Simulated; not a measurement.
Reactions of AlFH$_{6}$N$_{2}$Si (`N[SiH2][NH][AlH][F]`).

Computed with an electronic-structure code on PBE0-D4/def2-TZVP structures; ΔE is electronic, products minus reactants. CCSD(T)/CBS adds triple-zeta CCSD(T) − MP2 to the extrapolated MP2 energy (def2 sets, frozen cores). This one scheme is used for every species. def2 core potentials past Kr. For In outer-core shells are correlated without core-valence functions, which leaves a few kJ/mol of doubt a bond. Each species was taken in one conformer, which may not be the lowest. Close contacts that the SMILES don't draw, and that count in the energies: In···N 2.39 Å in `N[SiH2][NH][InH2]`.

Q: Order these by ΔE at CCSD(T)/CBS, lowest first. (Estimate.)
A. `N[SiH2][NH][AlH][F]` + `BN(C)[SiH3]` → `BN(C)[SiH2]N` + `[F][AlH][NH][SiH3]`
B. `N[SiH2][NH][AlH][F]` + PH₃ → `[F][AlH][PH2]` + `N[SiH2]N`
C. `N[SiH2][NH][AlH][F]` + `[OH][AlH][SH]` → `[OH][Al]([SH])[AlH][F]` + `N[SiH2]N`
D. `N[SiH2][NH][AlH][F]` + `C=C[O][InH2]` → `C=C[O][AlH][F]` + `N[SiH2][NH][InH2]`
E. `N[SiH2][NH][AlH][F]` + `CSCN` → `C[S][AlH][F]` + `NCN[SiH2]N`
F. `N[SiH2][NH][AlH][F]` + `[SiH3]Cl` → `[F][AlH][SiH2]Cl` + `N[SiH2]N`
G. `N[SiH2][NH][AlH][F]` + `CCF` → `N[SiH2]CF` + `C[NH][AlH][F]`

A: D (-37.8 kJ/mol), A (+3.1 kJ/mol), E (+24.8 kJ/mol), B (+57.3 kJ/mol), C (+92.9 kJ/mol), F (+107.3 kJ/mol), G (+149.1 kJ/mol).

Largest T1 diagnostic: 0.017, for `C=C[O][InH2]`.

Wall times of runs on species here: PBE0-D4/def2-TZVP vibrational analysis (17 runs), 8.5 s to 4.5 min each. They ran on 2 threads of various AMD EPYC, Arm Neoverse and Intel Xeon processors (where recorded), plus one NVIDIA H100 GPU for one of the runs. Some shared hosts and GPUs; development build.
